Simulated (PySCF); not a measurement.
Dipole response of Rn⁺ (radon, charge +1)

[Xe] 4f14 5d10 6s2 6p5, 2P determinant. Calculation: PySCF 2.14, in ANO-RCC-VTZP (8s7p5d3f2g, 93 functions); the spin-free X2C one-electron Hamiltonian (Gaussian nucleus). Coupled (time-dependent) response in atomic units; α is the mean over directions. The basis has no added diffuse functions, which lowers α and C₆.

```csv
method,mean α (bohr³),"α xx, yy, zz",C₆ (like pair),S(−4)
UHF,17.42,"16.67, 17.79, 17.79",183.8,31.70
PBE,17.96,"17.00, 18.44, 18.44",190.3,35.04
```

S(−4) is the Cauchy moment in α(ω) = α(0) + S(−4) ω² + …

Spin-orbit coupling is absent.

α(iu) at UHF:

```tsv
u (hartree)	α(iu) (bohr³)
0	17.42
0.0500	17.34
0.100	17.11
0.200	16.25
0.300	15.01
0.500	12.15
0.750	9.028
1.00	6.793
1.50	4.214
2.00	2.905
3.00	1.664
5.00	0.7724
```

A single London oscillator, α(iu) = α/(1 + u²/ω²), gives C₆ = (3/4) ω α². Matching the computed C₆ needs ω = 4 × 183.8 / (3 × 17.42²) = 0.808 hartree.

For an ion, C₆ is the dispersion term alone; charge-induced terms of lower order in 1/R come first.

The components differ because the open shell of this determinant is not spherical; for a pure term their mean is the scalar polarisability.

Spin-orbit coupling, absent here, splits the open shell strongly.
